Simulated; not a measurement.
Consider the isomerisation: `C/C=N\[SiH2]C` → `CC(C)[Si]N`.

Isolated molecules relaxed with PBE0-D4/def2-TZVP; ΔE leaves out vibrations. CCSD(T)/CBS adds triple-zeta CCSD(T) − MP2 to the extrapolated MP2 energy (def2 sets, frozen cores). Functionals use def2-TZVPP. HSE06 is defined as in plane-wave codes. Each species was taken in one conformer, which may not be the lowest.

| level | ΔE (kJ/mol) |
| --- | --- |
| B97M-V | 29.8 |
| PBE0-D4 | 17.7 |
| HSE06-D4 | 17.9 |
| ωB97X-V | 27.6 |
| revPBE | 29.8 |
| BLYP | 36.6 |
| BHLYP | 35.9 |
| LC-ωPBE | 26.0 |

Task: What does CCSD(T)/CBS give? (Estimate.)

Result: Computed: +17.8 kJ/mol. The listed levels differ from it by 12.0, -0.1, 0.1, 9.8, 12.0, 18.8, 18.1, 8.2 kJ/mol.

Largest T1 diagnostic among the species: 0.012.

At CCSD(T), def2-SVP lies −3.3 kJ/mol from the extrapolated value and def2-TZVPP +1.5 kJ/mol. Leaving LDA and LC-ωPBE aside and taking each functional with its dispersion term where it has one, the values, not all of them listed here, spread over 18.4 kJ/mol, from ωB97M-V to r2SCAN-D4. LDA lies −20.4 kJ/mol from PBE without D4.

CCSD(T)/CBS has its own doubt, a few kJ/mol and more with outer-core shells, so smaller differences from it don't rank the levels.

Wall times of runs on species here (14 atoms): LC-wPBE/def2-TZVPP single point, 3.4 s; CCSD(T)/def2-SVP single point (2 runs), 7.5 to 9 s each; wB97M-V/def2-TZVPP single point (2 runs), 13 to 15 s each; CCSD(T)/def2-TZVPP single point (2 runs), 4.3 to 5.1 min each. They ran on 4 threads of Arm Neoverse V1 or Arm Neoverse V2. The hosts were shared with other jobs. The program was a development build.
